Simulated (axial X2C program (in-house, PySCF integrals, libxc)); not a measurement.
## Curves of BkF from open-shell CI on f9 s1

Calculated with an in-house all-electron X2C program for linear molecules (integrals from PySCF): two-component X2C with atomic mean-field Coulomb and Gaunt terms, basis Bk dyall-v3z, F dyall-av3z (cores contracted in-house). Orbitals come from Hartree–Fock averaged over the configuration Bk f9 s1; CI then distributes these electrons over the f, s shells of Bk.

Scan along the bond; masses Bk 247.070 u, F 18.998 u. Energies in cm⁻¹ from the lowest point; levels are followed by energy order within each Ω. Lowest level at 2.119 Å: 100% f9 s1.

| R (Å) | (1)Ω=8 | (1)Ω=7 | (1)Ω=6 | (1)Ω=5 | (1)Ω=4 | (1)Ω=3 | (1)Ω=2 |
| --- | --- | --- | --- | --- | --- | --- | --- |
| 1.971 | 1628 | 2321 | 2873 | 3256 | 3507 | 3656 | 3731 |
| 2.045 | 350 | 997 | 1521 | 1899 | 2153 | 2308 | 2389 |
| 2.119 | 0 | 605 | 1100 | 1467 | 1720 | 1877 | 1962 |
| 2.204 | 411 | 971 | 1434 | 1785 | 2030 | 2187 | 2275 |
| 2.289 | 1417 | 1935 | 2366 | 2698 | 2934 | 3087 | 3176 |
| 2.384 | 2989 | 3465 | 3862 | 4172 | 4395 | 4542 | 4630 |
| 2.500 | 5272 | 5700 | 6060 | 6342 | 6547 | 6686 | 6771 |

Fit the curves (1)Ω=8, (1)Ω=7, (1)Ω=6, (1)Ω=5, (1)Ω=4, (1)Ω=3, (1)Ω=2 near their minima.

From the open-shell CI curves, Te from the lowest:

```csv
level,Te (cm⁻¹),Re (Å),ωe (cm⁻¹)
(1)Ω=8,0,2.117,484.0
(1)Ω=7,605,2.121,480.1
(1)Ω=6,1099,2.124,476.8
(1)Ω=5,1465,2.126,474.0
(1)Ω=4,1717,2.126,472.2
(1)Ω=3,1874,2.126,471.3
(1)Ω=2,1960,2.126,470.9
```

Without dynamic correlation distances can be off by several hundredths of an Å (long for ionic bonds, short for multiple bonds) and the wavenumbers are rough.

The 7 lowest curves are shown; the next is (1)Ω=1, from 2002 cm⁻¹.

There is no dynamic correlation: spin–orbit spacings and, for f shells, spacings inside one term are the most reliable numbers, splittings between terms come out too wide, and energies between configurations are not reliable, so the lowest level need not be the ground state of the molecule. At most 4 roots were kept for each Ω > 0 (twice that for Ω = 0) within 2.2 eV of the lowest, so higher up levels can be missing between those listed; levels with Ω > 0 are doubly degenerate and listed once, Ω = 0 levels singly.

Timing: 9 timed runs behind this (inputs of 2 atoms) took 2.7 to 48 s of wall time each (median 3.7 s), on one thread of Arm Neoverse V1. The hosts were shared with other jobs, which can slow a run.
